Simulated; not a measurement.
Species: the krypton ion Kr3.25+. Configuration: [Ar] 3d10 4s2 4p(up 1.75, down 1) (fractional occupations, a model configuration). All-electron calculation, non-relativistic Kohn-Sham, BLYP, spin-polarised, spherical densities, point nucleus. Program: a radial shooting solver on a logarithmic mesh with Libxc functionals.

X-ray form factor f0, the Fourier transform of the density (f0(0) = 32.75):

| sin(theta)/lambda (1/angstrom) | f0 (electrons) |
|---|---|
| 0.05 | 32.382 |
| 0.1 | 31.353 |
| 0.15 | 29.847 |
| 0.2 | 28.093 |
| 0.25 | 26.286 |
| 0.3 | 24.550 |
| 0.4 | 21.465 |
| 0.5 | 18.829 |
| 0.6 | 16.489 |
| 0.8 | 12.532 |
| 1 | 9.669 |
| 1.25 | 7.499 |
| 1.5 | 6.315 |
| 2 | 4.979 |

Time and hardware: the calculation behind this took 0.21 s of wall time on one thread (processor not recorded).
